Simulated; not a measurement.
Question: The mean radii <r> (bohr) of the occupied orbitals of an atom or ion are listed with their occupations. Calculated with a radial shooting solver on a logarithmic mesh with Libxc functionals: Dirac Kohn-Sham, LB94 model potential, spin-unpolarised, spherical densities, finite nucleus; Fermi nuclear charge, rms radius of each element as measured or else 0.836 A^(1/3) + 0.57 fm.

| orbital | occ. | <r> |
|---|---|---|
| 1s1/2 | 2 | 0.01161 |
| 2s1/2 | 2 | 0.04776 |
| 2p1/2 | 2 | 0.03794 |
| 2p3/2 | 4 | 0.04965 |
| 3s1/2 | 2 | 0.1252 |
| 3p1/2 | 2 | 0.1166 |
| 3p3/2 | 4 | 0.1375 |
| 3d3/2 | 4 | 0.1178 |
| 3d5/2 | 6 | 0.1238 |
| 4s1/2 | 2 | 0.2700 |
| 4p1/2 | 2 | 0.2664 |
| 4p3/2 | 4 | 0.3058 |
| 4d3/2 | 4 | 0.2988 |
| 4d5/2 | 6 | 0.3099 |
| 4f5/2 | 6 | 0.2913 |
| 4f7/2 | 8 | 0.2966 |
| 5s1/2 | 2 | 0.5435 |
| 5p1/2 | 2 | 0.5575 |
| 5p3/2 | 4 | 0.6402 |
| 5d3/2 | 4 | 0.6929 |
| 5d5/2 | 6 | 0.7198 |
| 6s1/2 | 2 | 1.147 |
| 6p1/2 | 2 | 1.240 |
| 6p3/2 | 4 | 1.442 |
| 5f5/2 | 6 | 0.9131 |
| 5f7/2 | 4 | 0.9336 |

Name the element and its charge. Open shells, if any, fill j = l - 1/2 first.

Answer: Z = 102, nobelium, charge +6: No6+ in [Rn] 5f10. The 1s radius gives Z: for a bare nucleus <r> = (2 gamma + 1)/(2Z) with gamma = sqrt(1 - (Z/c)^2), 0.01145 bohr for Z = 102, and screening makes it slightly larger (0.01161 here). The occupations add up to 96, and the charge is Z minus that.

Time and hardware: the calculation behind this needed 0.24 s of wall time on one thread (processor not recorded).
